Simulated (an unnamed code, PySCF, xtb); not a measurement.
Reaction 2 R1 → P1, each structure at its B3LYP-D3(BJ)/def2-TZVP stationary point, reached from a drawn start (curvature not checked).
P1, H4O2 (SMILES O.O) (charge 0, multiplicity 1):
```xyz
6

O     -0.08051    -0.06050    -1.24041
H      0.14484     0.80771    -1.59242
H      0.61102    -0.65550    -1.55065
H     -0.03974     0.00693     0.68917
O      0.10041     0.07804     1.64703
H     -0.73602    -0.17678     2.04727
```
R1: H2O (SMILES O), charge 0, multiplicity 1.

```tsv
level	reaction energy (kcal/mol)	minus MP2/CBS(aug-cc-pVTZ, aug-cc-pVQZ) + ΔCCSD(T)/aug-cc-pVTZ
GFN1-xTB	-4.79	0.28
GFN2-xTB	-4.97	0.10
HF/aug-cc-pVTZ	-3.38	1.68
HF/aug-cc-pVQZ	-3.35	1.71
SVWN5/def2-TZVPPD	-8.09	-3.02
PBE/def2-TZVPPD	-5.07	0.00
PBE-D3(BJ)/def2-TZVPPD	-5.48	-0.41
PBE-D4/def2-TZVPPD	-5.45	-0.38
BLYP/def2-TZVPPD	-4.13	0.94
BLYP-D3(BJ)/def2-TZVPPD	-4.91	0.15
revPBE-D3(BJ)/def2-TZVPPD	-4.43	0.64
revPBE-D4/def2-TZVPPD	-4.55	0.52
r2SCAN/def2-TZVPPD	-5.17	-0.10
r2SCAN-D3(BJ)/def2-TZVPPD	-5.31	-0.24
r2SCAN-D4/def2-TZVPPD	-5.28	-0.22
B97M-V/def2-TZVPPD	-4.98	0.09
B3LYP/def2-TZVPPD	-4.54	0.53
B3LYP-D4/def2-TZVPPD	-5.13	-0.06
PBE0-D3(BJ)/def2-TZVPPD	-5.32	-0.25
PBE0-D4/def2-TZVPPD	-5.29	-0.22
BHLYP/def2-TZVPPD	-4.90	0.17
BHLYP-D3(BJ)/def2-TZVPPD	-5.37	-0.30
BHLYP-D4/def2-TZVPPD	-5.29	-0.23
M06-2X/def2-TZVPPD	-5.09	-0.02
CAM-B3LYP-D3(BJ)/def2-TZVPPD	-5.56	-0.49
CAM-B3LYP-D4/def2-TZVPPD	-5.58	-0.51
wB97X-V/def2-TZVPPD	-5.01	0.06
wB97M-V/def2-TZVPPD	-4.99	0.08
B2PLYP-D4/def2-TZVPPD	-5.06	0.00
MP2/aug-cc-pVDZ	-5.25	-0.19
MP2/aug-cc-pVTZ	-5.17	-0.11
MP2/aug-cc-pVQZ	-5.08	-0.01
MP2/CBS(aug-cc-pVTZ, aug-cc-pVQZ)	-5.03	0.03
SCS-MP2/aug-cc-pVDZ	-4.83	0.24
SCS-MP2/aug-cc-pVQZ	-4.62	0.45
CCSD/aug-cc-pVDZ	-4.97	0.09
CCSD/aug-cc-pVTZ	-4.91	0.16
CCSD(T)/aug-cc-pVDZ	-5.29	-0.22
CCSD(T)/aug-cc-pVTZ	-5.21	-0.14
MP2/CBS(aug-cc-pVTZ, aug-cc-pVQZ) + ΔCCSD(T)/aug-cc-pVTZ	-5.07	0.00
```

 The comparison column counts from a level with limits of its own.

P less R. No zero-point or thermal terms. One arrangement of each flexible species, with no search for the lowest. No counterpoise correction.

Cores are frozen in the correlated methods. CBS: X⁻³ extrapolation of the correlation energy, Hartree–Fock from the larger set.

Codes used: unnamed code; PySCF for M06-2X and the D3/D4 terms; xtb for the GFN methods. All values are computed, each at the level named.
